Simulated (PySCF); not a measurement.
C3H6BFN2, SMILES CN1CN=CB1F. Atoms are numbered in the order given.

```xyz
13

C      0.9539    -1.8739     0.0000
N      0.4409    -0.5265     0.0000
C      1.3354     0.6192     0.0000
N      0.5422     1.8307     0.0000
C     -0.7081     1.5173     0.0000
B     -0.8779    -0.0490     0.0000
F     -1.9757    -0.8101     0.0000
H      1.5744    -2.0735     0.8921
H      1.5744    -2.0735    -0.8921
H      0.1158    -2.5850     0.0000
H      1.9966     0.6203    -0.8881
H      1.9966     0.6203     0.8881
H     -1.4556     2.3224     0.0000
```

Coordinates come from a B3LYP-D3(BJ)/def2-SVP optimisation. The structure was generated by enumeration, and PubChem lists no compound with its InChIKey, so it may never have been made. One conformer was computed; it need not be the lowest.

These are PBE/def2-TZVP run with PySCF values and carry that method's errors.

ESP charges are fitted to the potential on shells at 1.4 to 2.0 van der Waals radii. Atomic charges (e):

```csv
atom,meta-Löwdin,Mulliken,ESP fit
C1,-0.25,-0.33,-0.66
N2,-0.16,-0.04,0.23
C3,-0.03,-0.03,0.13
N4,-0.22,-0.15,-0.53
C5,-0.10,-0.20,0.19
B6,0.29,0.24,0.10
F7,-0.28,-0.24,-0.22
H8,0.12,0.13,0.17
H9,0.12,0.13,0.17
H10,0.13,0.15,0.23
H11,0.13,0.12,0.07
H12,0.13,0.12,0.07
H13,0.12,0.11,0.07
```

Computed Mayer and Wiberg (Löwdin basis) orders of the bonds:
```csv
bond,Mayer,Wiberg
C1–N2,0.95,1.27
N2–C3,1.00,1.17
C3–N4,1.09,1.36
N4–C5,1.84,2.13
N2–B6,1.33,1.54
C5–B6,1.04,1.15
B6–F7,1.20,2.05
C1–H8,0.96,0.91
C1–H9,0.96,0.91
C1–H10,0.97,0.90
C3–H11,0.92,0.85
C3–H12,0.92,0.85
C5–H13,0.94,0.85
```
